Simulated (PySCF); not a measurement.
Geometries of 3 isomers of CH7O2PSi2, from PBE0-D3(BJ)/def2-SVP geometry optimisation, gas phase (PySCF). One conformer each, no zero-point energy, no frequencies.

Problem. Which isomer lies lowest at this level?
A.
```xyz
13
angstrom
O      0.845    1.626    0.329
C      1.951    1.151    0.361
O      2.243   -0.082   -0.012
Si     0.947   -1.071   -0.599
P     -0.647   -1.196    0.970
Si    -1.993    0.492    0.258
H      2.849    1.700    0.711
H      1.598   -2.394   -0.778
H      0.532   -0.504   -1.913
H     -1.336   -2.242    0.280
H     -1.884    1.632    1.205
H     -1.713    0.928   -1.141
H     -3.385   -0.055    0.320
```
B.
```xyz
13
angstrom
O      1.133    0.953    1.287
C      1.685    0.265    0.463
O      3.009    0.297    0.271
Si     0.743   -0.973   -0.688
Si    -1.513   -0.691   -0.135
P     -2.036    1.474   -0.554
H      3.370    0.948    0.899
H      1.261   -2.349   -0.418
H      1.039   -0.614   -2.108
H     -2.349   -1.559   -1.022
H     -1.730   -1.112    1.284
H     -1.316    1.935    0.588
H     -3.291    1.410    0.127
```
C.
```xyz
13
angstrom
O      1.623   -1.841    0.784
C      1.499   -0.793    0.206
O      2.408   -0.328   -0.661
Si    -0.032    0.365    0.442
Si    -1.914   -0.982    0.087
P      0.053    2.016   -1.106
H      3.122   -0.988   -0.706
H      0.034    0.838    1.859
H     -3.152   -0.147    0.170
H     -1.822   -1.576   -1.282
H     -1.973   -2.070    1.106
H      1.122    2.702   -0.453
H     -0.963    2.786   -0.457
```

Solution. A. That is `O=CO[SiH2]P[SiH3]`, 24.4 kcal/mol below the next.

| SMILES | atoms numbered as above | E (Eh) | relative (kcal/mol) | relative (kJ/mol) | dipole (D) |
| --- | --- | --- | --- | --- | --- |
| O=CO[SiH2]P[SiH3] | [O:1]=[CH:2][O:3][SiH2:4][PH:5][SiH3:6] | -1112.15174 | 0.0 | 0.0 | 1.39 |
| O=C(O)[SiH2][SiH2]P | [O:1]=[C:2]([OH:3])[SiH2:4][SiH2:5][PH2:6] | -1112.11286 | 24.4 | 102.1 | 1.07 |
| O=C(O)[Si@H]([SiH3])P | [O:1]=[C:2]([OH:3])[Si@H:4]([SiH3:5])[PH2:6] | -1112.11230 | 24.7 | 103.5 | 1.21 |

As drawn, the lowest has an Si–O bond, which the highest lacks; the highest has an O–H bond, an Si–Si bond and an Si–C bond, which the lowest lacks.

Cost: 3 timed runs behind this (PBE0-D3(BJ)/def2-SVP geometry optimisation; inputs of 13 atoms) took 96 s to 2 min of wall time each, on one thread of Arm Neoverse V1 or Arm Neoverse V2. The hosts were shared with other jobs.
